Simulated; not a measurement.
Results of a calculation; reference values are marked as such.
The terbium ion Tb36+, configuration [Ne] 3s2 3p5.5 3d10 4s1 5s0.5 (fractional occupations, a model configuration). Code: a radial shooting solver on a logarithmic mesh with Libxc functionals. Model: Dirac Kohn-Sham, XLYP, spin-unpolarised, spherical densities, finite nucleus; open shells fill j = l - 1/2 first; Fermi nuclear charge, rms radius 5.06 fm.

Spin-orbit splittings of the eigenvalues, e(l+1/2) - e(l-1/2), with zeta = 2 splitting/(2l+1) and mean radii in bohr:

shell,occ.,splitting (eV),zeta (eV),<r> j=l-1/2,<r> j=l+1/2
2p,6,751.3,500.9,0.07567,0.08258
3p,5.5,162.5,108.3,0.2234,0.2355
3d,10,36.20,14.48,0.2071,0.2109

Time and hardware: the run behind this took 0.11 s on one thread (processor not recorded).
